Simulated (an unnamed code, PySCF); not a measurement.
This PySCF input computes a SVWN5/def2-TZVPD energy:

```python
from pyscf import gto, scf, dft

mol = gto.M(
    atom='''
    C    -1.53987489    0.03915439    0.09174102
    C    -0.36193975   -0.37539377   -0.77845974
    C     0.96532681   -0.11600465   -0.24776119
    O     1.20764649    0.42101830    0.86771278
    H    -1.54887711   -0.49308341    1.04573096
    H    -1.55404977    1.11655263    0.27192710
    H    -2.47047873   -0.20749115   -0.41510041
    H    -0.37059478    0.09573811   -1.77631676
    H    -0.36563074   -1.44897971   -1.03372118
    H     1.86558377   -0.37963425   -0.80217097
    H     0.40180237    0.66221553    1.37482849
    ''',
    basis='def2-tzvpd',
    charge=1,
    spin=0,
    verbose=4,
)

mf = dft.RKS(mol, xc='svwn').density_fit(auxbasis='def2-universal-jkfit')
mf.grids.level = 3
mf.conv_tol = 1e-9
mf.max_cycle = 100
mf.max_memory = 1500
mf.kernel()
if not mf.converged:
    mf = mf.newton()
    mf.kernel(mf.make_rdm1())
mf.analyze()
```

Q: Write an input for the same energy in the unnamed code and say what it gives.

A: 
Unnamed-code input:
```yaml
crystal:
  periodic: [false, false, false]
  atoms:
    - {symbol: C, position_ang: [-1.53987489, 0.03915439, 0.09174102]}
    - {symbol: C, position_ang: [-0.36193975, -0.37539377, -0.77845974]}
    - {symbol: C, position_ang: [0.96532681, -0.11600465, -0.24776119]}
    - {symbol: O, position_ang: [1.20764649, 0.42101830, 0.86771278]}
    - {symbol: H, position_ang: [-1.54887711, -0.49308341, 1.04573096]}
    - {symbol: H, position_ang: [-1.55404977, 1.11655263, 0.27192710]}
    - {symbol: H, position_ang: [-2.47047873, -0.20749115, -0.41510041]}
    - {symbol: H, position_ang: [-0.37059478, 0.09573811, -1.77631676]}
    - {symbol: H, position_ang: [-0.36563074, -1.44897971, -1.03372118]}
    - {symbol: H, position_ang: [1.86558377, -0.37963425, -0.80217097]}
    - {symbol: H, position_ang: [0.40180237, 0.66221553, 1.37482849]}
basis:
  gaussian:
    orbitals: def2-TZVPD
hamiltonian:
  xc: {name: SVWN5}
total_charge: 1
output: {forces: true}
```
It gives -191.87773 Eh, and PySCF -191.87784 Eh, a difference of 0.11 mEh, from the treatment of integrals and grids.

It need not be the lowest isomer of its formula.
